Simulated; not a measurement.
The numbers below are computed, except where a source is named.
Kinetic energies: the exact non-interacting value of the Kohn-Sham orbitals and orbital-free approximations, in hartree. Species: Ir59+ [Ar]; Cr23+ 1s1; Eu+ [Xe] 4f7 6s1. Code: a radial shooting solver on a logarithmic mesh with Libxc functionals. Model: non-relativistic Kohn-Sham, exchange-only PBE, spin-polarised, spherical densities, point nucleus. Every spin shell is full or empty, so the densities are truly spherical. Functionals are evaluated on that one density, not self-consistently.

functional,Ir59+,Cr23+,Eu+
exact,13164.0,287.843,10422.8
Thomas-Fermi,12278,264.11,9900.0
von Weizsacker,6190.2,287.84,4012.3
TF + vW,18468,551.96,13912
TF + vW/9,12966,296.10,10346
TF + vW/5,13516,321.68,10702
LC94,13062,294.61,10422
APBEK,13071,294.15,10426
revAPBEK,13100,296.72,10442
Perdew 92,12967,296.16,10347
Thakkar,12997,295.16,10347
Pearson,12910,281.42,10326
LKT,15995,468.51,12244
PG1,15393,447.48,11847
DePristo-Kress,13053,296.67,10402
Ernzerhof,13024,307.52,10371

Cost: 3 timed runs behind this took 0.03 to 0.24 s of wall time each, on one thread (processor not recorded).
